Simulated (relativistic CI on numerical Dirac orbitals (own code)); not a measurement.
## Ions with 33 electrons, Cm63+ to Lr70+

Method of calculation: Dirac-Coulomb-Breit CI, separate exchange-only KLI orbitals for each configuration, model QED, unscaled Slater integrals (own radial code, finite nucleus).

CI space (outside the closed core [Ar] 3d10): 4s2 4p3, 4s 4p4, 4p5, 4s2 4p2 4d, 4s 4p3 4d, 4s2 4p2 4f, 4s2 4p 4d2, 4s2 4d3, 4s 4p 4d3, 4s2 4d2 4f. Double excitations out of closed p, d and f shells are left out; levels of such configurations are missing from the list, as are those of other unlisted configurations, and high levels can miss mixing partners.

Energies above each ion's lowest level, in eV. Levels are followed by their leading LS label, which can pass from one level to another where the coupling changes.

```csv
Ion,4s2 4p3 2P°_3/2,4s2 4p2 4d 2D_3/2,4s2 4p2 4d 2D_5/2,4s2 4p3 4S°_3/2,4s2 4p3 2D°_5/2
Cm63+,0,237.42,327.52,381.72,389.43
Bk64+,0,241.21,335.76,404.8,412.58
Cf65+,0,245.02,344.19,429.07,436.93
Es66+,0,248.84,352.8,454.62,462.54
Fm67+,0,252.67,361.61,481.5,489.47
Md68+,0,256.52,370.61,509.79,517.81
No69+,0,260.39,379.82,539.56,547.61
Lr70+,0,264.27,389.24,570.86,578.94
```

The lowest level keeps the configuration 4s2 4p3 and J = 3/2 throughout.

Between Z = 100 and 103 the energy of 4s2 4p2 4d 2D_3/2 follows a local power law Z^1.5. For orientation: electrostatic splittings inside a shell grow about linearly with the screened charge, excitations that change n as its square, and fine structure as its fourth power; written in Z itself the exponents are larger, since the screened charge grows faster in proportion.

Run times: 8 timed runs behind this needed 0.47 to 0.52 s of wall time each (median 0.5 s), on one thread of Intel Xeon Platinum 8375C (Ice Lake). The hosts were shared with other jobs.
